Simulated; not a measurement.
Reactions of CH₇BSn (`[BH2][SnH2][CH3]`).

Program: an electronic-structure code. Geometries: PBE0-D4/def2-TZVP. ΔE: electronic, gas phase. CCSD(T)/CBS adds triple-zeta CCSD(T) − MP2 to the extrapolated MP2 energy (def2 sets, frozen cores). This one scheme is used for every species. Functionals use def2-TZVPP. Elements past krypton have def2 core potentials. For Sn outer-core shells are correlated without core-valence functions, which leaves a few kJ/mol of doubt a bond. One conformer a species, not always the lowest.

| reaction | B2PLYP (kJ/mol) | ωB97M-V (kJ/mol) | CCSD(T)/CBS(def2) (kJ/mol) |
| --- | --- | --- | --- |
| `[BH2][SnH2][CH3]` + `[SiH3]N[SiH2]O[SiH3]` → `[BH2][SnH]([CH3])[SiH3]` + `N[SiH2]O[SiH3]` | 22 | 26 | 21 |
| `[BH2][SnH2][CH3]` + HCl → `[CH3][SnH2][Cl]` + BH₃ | -113 | -111 | -109 |
| `[BH2][SnH2][CH3]` + `N[SiH2]F` → `BN[SiH2]F` + `[CH3][SnH3]` | -151 | -152 | -144 |
| `[BH2][SnH2][CH3]` + `O[C]1([AlH2])CC1` → `[CH3][SnH2][AlH2]` + `BC1(O)CC1` | -92 | -94 | -93 |
| `[BH2][SnH2][CH3]` + `N=CO` → `[CH3][SnH2][O]C=N` + BH₃ | -33 | -29 | -33 |

Largest T1 diagnostic: 0.014, for `[CH3][SnH2][O]C=N`.

Wall times of runs on species here: CCSD(T)/def2-TZVPP single point (15 runs), 0.25 s to 9.4 min each. They ran on 2 to 4 threads of various AMD EPYC, Arm Neoverse and Intel Xeon processors (where recorded), plus one NVIDIA H100 GPU for one of the runs. Some shared hosts and GPUs; development build.
